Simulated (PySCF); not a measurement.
Several orderings of computed values.

Each SMILES stands for a single optimised conformer of the isolated species, non-relativistic unless stated. Electronic properties by PySCF.

The conformers computed, where there is a choice (atom-mapped SMILES and torsion angles):
- `[CH3:1][c:2]1[cH:3][cH:4][cH:5][c:6]([SH:7])[c:8]1[CH3:9]`: H–S7–C6–C5 -145°
- `[CH:1]#[C:2][c:3]1[cH:4][cH:5][cH:6][c:7]([Cl:8])[c:9]1[CH2:10][CH3:11]`: C7–C9–C10–C11 88°
- `[CH3:1][C@@H:2]([F:3])[C@H:4]([F:5])[O:6][CH:7]([F:8])[F:9]`: C1–C2–C4–F5 168°, C2–C4–O6–C7 -176°, C4–O6–C7–F8 -174°
- `[OH:1][c:2]1[cH:3][cH:4][cH:5][c:6]([F:7])[cH:8]1`: H–O1–C2–C3 180°
- `[SiH3:1][CH2:2][C:3]1=[CH:4][CH2:5][CH2:6][CH:7]=[CH:8]1`: Si1–C2–C3–C4 102°
- `[CH3:1][CH:2]([CH3:3])[C:4]1=[CH:5][SiH2:6][CH:7]=[CH:8]1`: C1–C2–C4–C5 118°
- `[CH3:1][N:2]([CH3:3])[SiH:4]([CH3:5])[N:6]([CH3:7])[CH3:8]`: C1–N2–Si4–C5 -173°, N2–Si4–N6–C7 -52°
- `[CH3:1][C@@:2]1([NH2:3])[C@H:4]([F:5])[C@:6]12[CH:7][CH2:8]2`: H–N3–C2–C1 57°, H–N3–C2–C1 178°
- `[cH:1]1[cH:2][s:3][c:4](-[c:5]2[cH:6][cH:7][s:8][cH:9]2)[cH:10]1`: S3–C4–C5–C6 0°

The conformers of `C=C(C)[SiH]1CC=CC1` aren't listed.

(1) Rank by HOMO energy, lowest first (PBE0/pcSseg-1 at GFN2-xTB geometries).
A. `C(C)(C1=C[SiH2]C=C1)C`
B. `C(c1cccc(Cl)c1CC)#C`
C. `CC1=C(C)C(S)=CC=C1`
D. `C[C@@H](F)[C@H](F)OC(F)F`
E. `[SiH3]CC1=CCCC=C1`
F. `c1ccc(F)cc1O`

(2) By how much do the two ends of that ranking differ?

(3) Rank by smallest rotational constant, highest first (GFN2-xTB).
A. `c1(F)cccc(c1)O`
B. `CN(C)[SiH](C)N(C)C`
C. `C[C@@H](F)[C@H](F)OC(F)F`
D. `C[C@@]1(N)[C@H](F)[C@]12[CH]C2` [radical]
E. `C#CC1=CC=CC(Cl)=C1CC`

(4) By how much do the two ends of that ranking differ?

(5) Rank by HOMO–LUMO gap, lowest first (PBE0/pcSseg-1 at GFN2-xTB geometries).
A. `C=C(C)[SiH]1CC=CC1`
B. `Cc1cccc(S)c1C`
C. `CN(C)[SiH](C)N(C)C`
D. `[SiH3]CC1=CCCC=C1`
E. `C[C@@H](F)[C@H](F)OC(F)F`
F. `c1cc(Cl)c(CC)c(C#C)c1`
G. `s1ccc(-c2sccc2)c1`
H. `CC(C)C1=C[SiH2]C=C1`

(6) Rank by dipole moment, highest first (PBE0/pcSseg-1 at GFN2-xTB geometries).
A. `[SiH3]CC1=CCCC=C1`
B. `c1csc(-c2ccsc2)c1`
C. `CC(C)C1=C[SiH2]C=C1`
D. `C#Cc1cccc(Cl)c1CC`

## Answers

(1) D (-9.60 eV), B (-7.04 eV), F (-6.81 eV), A (-6.51 eV), C (-6.41 eV), E (-6.02 eV).

(2) By 3.58 eV, between `[SiH3]CC1=CCCC=C1` and `C[C@@H](F)[C@H](F)OC(F)F`.

(3) D (1.544 GHz), A (1.221 GHz), B (0.983 GHz), C (0.793 GHz), E (0.552 GHz).

(4) By 0.992 GHz, between `C[C@@]1(N)[C@H](F)[C@]12[CH]C2` [doublet state] and `C#Cc1cccc(Cl)c1CC`.

(5) G (4.95 eV), H (5.20 eV), D (5.38 eV), F (5.80 eV), B (6.17 eV), A (6.94 eV), C (7.38 eV), E (11.22 eV).

(6) D (1.15 D), C (0.69 D), A (0.54 D), B (0.38 D).

Cost: 10 timed runs behind this (inputs of 13 to 24 atoms) needed 15 s to 1.8 min of wall time each (median 39 s), on one thread of various AMD EPYC, Arm Neoverse and Intel Xeon processors (where recorded). Some hosts were shared with other jobs, which can slow a run.
